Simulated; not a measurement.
The structure below was handed to an optimiser as a first guess. GaH4, start shape: tetrahedral.

```xyz
5

Ga     0.0000     0.0000     0.0000
H      0.0000     0.0000     1.5938
H      1.5027     0.0000    -0.5313
H     -0.7513     1.3014    -0.5313
H     -0.7513    -1.3014    -0.5313
```
Charge 0, spin multiplicity 2.

Q: What does the optimisation end at, by frozen-core CCSD(T)/def2-TZVP, unrestricted as run?

A: After 7 energy evaluations the energy has fallen by 86.9 kJ/mol and it ends as a unit of GaH3 + H held by a long Ga1···H3 bond of 2.22 Å, SMILES [GaH3].[H]. Against the intended bonding: No longer counted as bonds: Ga1–H3 (1.59 → 2.22 Å). The end point (C3v): minimum.

Final geometry:
```xyz
5

Ga    -0.3997     0.0000     0.1418
H      0.0918     0.0000     1.6309
H      1.6885     0.0000    -0.5990
H     -0.6903     1.3578    -0.5869
H     -0.6903    -1.3578    -0.5869
```

Another start of this set ends 97.2 kJ/mol lower at this level (GaH2 + H2, closest contact Ga···H 2.43 Å; Cs). At the end point <S²> of the reference = 0.75. Which piece holds the spin is not read from the run. Bonds are judged by distance (1.2 times the sum of covalent radii, 1.32 for bridging hydrogen, 1.5 where pieces are held stiffly; atoms across a flat four-ring of two O, N, S or halogen bridges, and doubly bridged s-block atoms, are not joined).
